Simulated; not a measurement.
Geometry (Å), basis def2-TZVPD:
```xyz
3

Te     0.00620     0.00389     0.11173
Br     1.26107    -2.46230    -0.06755
Br    -1.27029     2.45651    -0.09845
```

Output of a run of the program:

```
Functional definition: r2SCANh
integrals: 0.18 GiB planned
1252 factors; integrals over basis functions are off by at most 1.2e-3 eV
mean field: 1.80 GiB planned
mean field evaluation 1: about -147391.1215 eV, gradient 1.3e1 eV
mean field evaluation 2: about -147390.7509 eV, gradient 1.4e1 eV
mean field evaluation 4: about -147391.6860 eV, gradient 4.8e-1 eV
mean field evaluation 8: about -147391.7028 eV, gradient 1.1e-1 eV
mean field evaluation 16: about -147391.7029 eV, gradient 2.4e-4 eV
mean field evaluation 32: about -147391.6743 eV, gradient 2.4e-1 eV
mean field -147391.70289799 eV, -5416.5451758166 hartree, gradient 9.4e-9 eV, S^2 0.755472; 4 other end points of the search recorded, 0 dependent functions left out
the calculation of the forces begins
reference -147391.70293795 eV, -5416.5451772850 hartree; 48, 47 occupied and 125, 126 virtual orbitals, 1252 factors
Total energy: -147391.70293795 eV, -5416.5451772850 hartree
Atom 0 at     0.006204     0.003894     0.111729 Å, force    -0.002244    -0.001409    -0.040416 eV/Å
Atom 1 at     1.261073    -2.462297    -0.067549 Å, force    -0.101819     0.200733     0.018951 eV/Å
Atom 2 at    -1.270290     2.456511    -0.098448 Å, force     0.104063    -0.199324     0.021465 eV/Å
Dipole moment:     0.003245     0.002037     0.058451 e Å
```

Task: Write an input that produces this run.

Result: Several could match; the one computed here: 
Input:
```yaml
crystal:
  periodic: [false, false, false]
  atoms:
    - {symbol: Te, position_ang: [0.00620358, 0.00389442, 0.11172886]}
    - {symbol: Br, position_ang: [1.26107316, -2.46229674, -0.06754887]}
    - {symbol: Br, position_ang: [-1.27028991, 2.45651075, -0.09844829]}
basis:
  gaussian:
    orbitals: def2-TZVPD
hamiltonian:
  xc: {name: r2SCANh}
total_charge: -1
magnetization: {spin_polarized: true, initial_magnetization: 1}
output: {forces: true}
```
